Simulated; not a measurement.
Harmonic frequencies (cm⁻¹) at PBE0-D4/def2-TZVP from the program: 211, 238, 491, 550, 692, 737, 785, 913, 925, 2218, 2224, 3478.

Each molecule was computed in one conformer, which needn't be the lowest.

Problem. Which molecule is it?
A. `[NH][SiH2]Cl`•
B. `N#[C][Ge]([F])[Cl]`•
C. `S[Si](Cl)Cl`•
D. `[F][Ge]([SH])[Cl]`•

Solution. A.

Wall-clock times of runs on species here: PBE0-D4/def2-TZVP vibrational analysis (4 runs), 58 s to 1.9 min each. They ran on 2 to 4 threads of various AMD EPYC and Arm Neoverse processors (where recorded). Some shared hosts; development build.
